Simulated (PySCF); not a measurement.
**One molecule, a ladder of functionals, a line**

Molecule: `C=C(C)[SiH2]C`, C4H10Si.

Atom-mapped SMILES (the numbers label the heavy atoms): `[CH2:1]=[C:2]([CH3:3])[SiH2:4][CH3:5]`. Hydrogens are named by the atom that carries them. Ha(C1) is cis to C3; Hb(C1) is trans to C3.

GIAO shieldings (ppm, equivalent atoms averaged) in PySCF on the PBE0-D3(BJ)/def2-SVP geometry, basis pcSseg-1, gas phase, non-relativistic:

| functional | exact exchange (%) | σ(C3) | σ(Si4) |
| --- | --- | --- | --- |
| BLYP | 0 | 148.8 | 358.6 |
| BP86 | 0 | 153.2 | 368.4 |
| PBE | 0 | 153.7 | 369.1 |
| B3LYP | 20 | 153.6 | 371.4 |
| mPW1PW91 | 25 | 158.2 | 383.2 |
| BHandHLYP | 50 | 159.6 | 390.1 |
| HF | 100 | 168.5 | 422.8 |

Question: Fit each shielding as a line in the percentage of exact exchange.

Answer: σ(C3) = 151.9 + 0.17 x (rms 1.8 ppm); σ(Si4) = 364.7 + 0.57 x (rms 4.2 ppm). The functionals also differ in their semilocal parts, which the line can't hold; Hartree–Fock has no correlation at all.

Question: What does the line predict for PBE0 (25 %), and what does the run give?

Answer: σ(C3): 156.2 predicted, 159.0 computed; σ(Si4): 378.9 predicted, 384.6 computed ppm.

Timing: 7 timed runs behind this (inputs of 15 atoms) took 5.2 to 18 s of wall time each (median 11 s), on one thread (processor not recorded). Of these: HF/pcSseg-1 NMR shielding, 5.2 s; mPW1PW91/pcSseg-1 NMR shielding, 11 s; BHandHLYP/pcSseg-1 NMR shielding, 11 s; BP86/pcSseg-1 NMR shielding, 18 s. The times give a sense of scale, and aren't a controlled comparison.
